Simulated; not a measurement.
Reactions of C$_{4}$H$_{9}$FO, SMILES `CCCOCF`.

Program: an electronic-structure code. Geometries: PBE0-D4/def2-TZVP. ΔE: electronic, gas phase. CBS: MP2 limit from def2 TZ/QZ plus the TZ coupled-cluster correction, frozen cores. This one scheme is used for every species, atoms too. DFT in def2-TZVPP. Open shells (•) are unrestricted, without spin–orbit coupling. Spin–orbit coupling would lower the free atoms: a little for C, F, O. Elements past krypton have def2 core potentials. Bonds to I, In are less sure, by a few kJ/mol each and by 10 to 20 or more in all where they break to atoms, as the def2 sets lack core-valence functions. Each species was taken in one conformer, which may not be the lowest.

| reaction | ωB97M-V (kJ/mol) | PBE-D4 (kJ/mol) | MP2/CBS(def2) (kJ/mol) | B2PLYP (kJ/mol) |
| --- | --- | --- | --- | --- |
| `CCCOCF` → 4 C• + F• + 9 H• + O• | 5896 | 6015 | 5969 | 5824 |
| `CCCOCF` + `[OH][InH2]` → `CC[O][InH2]` + `COCF` | 59 | 55 | 65 | 57 |
| `CCCOCF` → `[CH]F` + `CCCO` | 367 | 385 | 391 | 368 |
| `CCCOCF` + HCl → `FCOCCCl` + CH₄ | 11 | 8 | 11 | 9 |
| `CCCOCF` + HI → `CCCI` + `OCF` | -29 | -34 | -52 | -32 |
| `CCCOCF` + CH₄ → `CCCOCC` + H–F | 1 | 2 | -19 | 3 |
| `CCCOCF` + H₂ → `CCCOC` + H–F | -60 | -57 | -76 | -64 |

Question: Give the CCSD(T)/CBS values in the same order. (Best estimate.)

Answer: The calculation gave: 5880, 60, 366, 13, -40, -12, -71 kJ/mol.

Largest T1 diagnostic: 0.018, for `[CH]F`.

Wall-clock times of runs on species here (2 to 18 atoms): PBE-D4/def2-TZVPP single point (16 runs), 0.1 to 3.6 s each on 2 to 4 threads, plus one NVIDIA H100 GPU for 2 of the runs; PBE0-D4/def2-TZVP vibrational analysis (13 runs), 0.15 s to 5.3 min each on 2 to 4 threads. They ran on various AMD EPYC and Arm Neoverse processors (where recorded). Some hosts and some GPUs were shared with other jobs. The program was a development build.
